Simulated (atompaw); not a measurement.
Logarithmic derivatives: Am (Z = 95), PAW (atompaw)

| Item | Value |
| --- | --- |
| Element | Am (Z = 95) |
| Generator | atompaw 4.2.0.5 |
| Type | PAW |
| Functional | LDA (PW92) |
| Relativity | scalar-relativistic |
| Frozen core | [Xe] 4f14 5d10 5f7 |
| Valence charge | 10 |
| Reference configuration | 6s2 6p6 6d0 7s1 7p1 |
| Partial waves | 6s (bound): rc 2.45 bohr; 7s (bound): rc 2.45 bohr; 6p (bound): rc 1.85 bohr; 7p (bound): rc 2.40 bohr; 6d (bound, empty): rc 3.00 bohr; 6d channel at 2 Ry: rc 3.00 bohr |
| Local potential | ultrasoft scheme with l = 3 at 0.5 Ry, radius 2.95 bohr |
| Core correction | smooth core density matched at 2.60 bohr |
| Augmentation charge | besselshape compensation charge, radius 2.95 bohr; PAW radius 3.00 bohr; waves and projectors: modrrkj vanderbiltortho |

The phase is arctan(r·u′/u) with u = r·R(r), unwrapped; energies in Ry, scanned from -6 to 5 Ry. A pole is an energy at which the radial function vanishes at the test radius. The pseudo phase is shifted by a multiple of π to meet the all-electron one at the reference energy, and phase errors are pseudo minus all-electron; the curves can meet again beyond the range given. Levels narrower than the energy grid can be missing from the lists of poles.

Q: For each channel, where are the poles, and over which energies does the pseudopotential scatter like the atom?

A:

```tsv
channel	radius (bohr)	reference energy (Ry)	poles, all-electron	poles, pseudo	unbroken range about the reference energy with phases within 0.05 rad	phase error 1 Ry above the reference energy (rad)
s	3.01	-0.37	-3.83, 2.17	-3.83, 2.32	below 4.0	+0.006
p	3.01	-0.13	-1.61, 4.00	-1.61, 4.31	the whole range	+0.012
d	3.01	-0.19	0.81	0.52	-0.2 to -0.1	-0.099
```

Phases in the d channel:

```
E (Ry)  all-electron  pseudo
 -6.00         1.431   1.431
 -5.52         1.424   1.425
 -5.04         1.417   1.417
 -4.56         1.408   1.409
 -4.08         1.398   1.399
 -3.60         1.385   1.386
 -3.12         1.369   1.371
 -2.64         1.347   1.350
 -2.16         1.317   1.322
 -1.68         1.269   1.278
 -1.20         1.180   1.199
 -0.72         0.941   0.993
 -0.24        -0.288  -0.244
  0.24        -1.328  -1.418
  0.72        -1.547  -1.641
  1.20        -1.650  -1.776
  1.68        -1.733  -1.951
  2.16        -1.833  -2.377
  2.64        -2.016  -3.590
  3.12        -2.559  -4.260
  3.60        -3.832  -4.465
  4.08        -4.337  -4.560
  4.56        -4.504  -4.615
```

Run time: the atompaw run behind this took 10 s (wall time) on one thread (processor not recorded).
